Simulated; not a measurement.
Compare A (`CC#C[SiH2]C`) with its isomer B (`C#C[SiH2]CC`).

Gas-phase electronic energies from the program, PBE0-D4/def2-TZVP geometries. CBS: MP2 limit from def2 TZ/QZ plus the TZ coupled-cluster correction, frozen cores. DFT in def2-TZVPP. B3LYP here is the variant with VWN-RPA as its local correlation; programs differ in this. Each species was taken in one conformer, which may not be the lowest.

A:

```xyz
13

C     2.404    1.544    0.865
C     1.372    0.593    0.510
C     0.512   -0.205    0.215
Si   -0.795   -1.389   -0.233
C    -2.300   -0.497   -0.886
H     2.836    1.304    1.839
H     1.999    2.558    0.914
H     3.210    1.537    0.126
H    -0.260   -2.321   -1.262
H    -1.149   -2.186    0.972
H    -2.699    0.186   -0.133
H    -3.083   -1.210   -1.153
H    -2.046    0.085   -1.775
```

B:

```xyz
13

C     1.806    2.253    0.365
C     1.222    1.423   -0.288
Si    0.308    0.157   -1.243
C    -1.097   -0.527   -0.212
C    -0.640   -1.176    1.091
H     2.326    2.987    0.935
H    -0.199    0.790   -2.489
H     1.267   -0.920   -1.606
H    -1.643   -1.246   -0.833
H    -1.794    0.293   -0.010
H     0.035   -2.015    0.902
H    -0.105   -0.462    1.721
H    -1.487   -1.557    1.666
```

(1) Which isomer does CCSD(T)/CBS put lower? Give the gap. (An estimate is asked.)

(2) Give E(B) − E(A) in kJ/mol with HF/def2-TZVPP, B3LYP, B3LYP-D4, PBE-D4, CCSD(T)/def2-TZVPP, CCSD/def2-TZVPP, PBE0-D4. (Estimate.)

Largest T1 diagnostic: 0.011.

Results:

(1) Computed: A, by 34.2 kJ/mol.

(2) Computed: HF/def2-TZVPP 42.3, B3LYP 45.1, B3LYP-D4 40.9, PBE-D4 43.3, CCSD(T)/def2-TZVPP 34.5, CCSD/def2-TZVPP 35.1, PBE0-D4 43.2. None reverses the order clearly.

The D4 term adds −4.2 kJ/mol with B3LYP and −2.3 kJ/mol with PBE0; it sums over pairs of atoms, weighted by their polarisabilities, and B3LYP, whose exchange is more repulsive, gets the larger term. In def2-TZVPP, CCSD(T) changes the Hartree–Fock value by −7.9 kJ/mol (the triples alone add −0.6 kJ/mol) and MP2 changes it by −5.5 kJ/mol.

Wall-clock times of runs on species here (13 atoms): PBE-D4/def2-TZVPP single point (2 runs), 2.1 to 2.7 s each; PBE0-D4/def2-TZVPP single point (2 runs), 2.4 to 3.1 s each; B3LYP-D4/def2-TZVPP single point (2 runs), 3.7 to 5.5 s each; PBE0-D4/def2-TZVP relaxation (2 runs), 20 to 23 s each; CCSD(T)/def2-TZVPP single point (2 runs), 2.3 to 3.2 min each. They ran on 4 threads of Arm Neoverse V2. The hosts were shared with other jobs. The program was a development build.
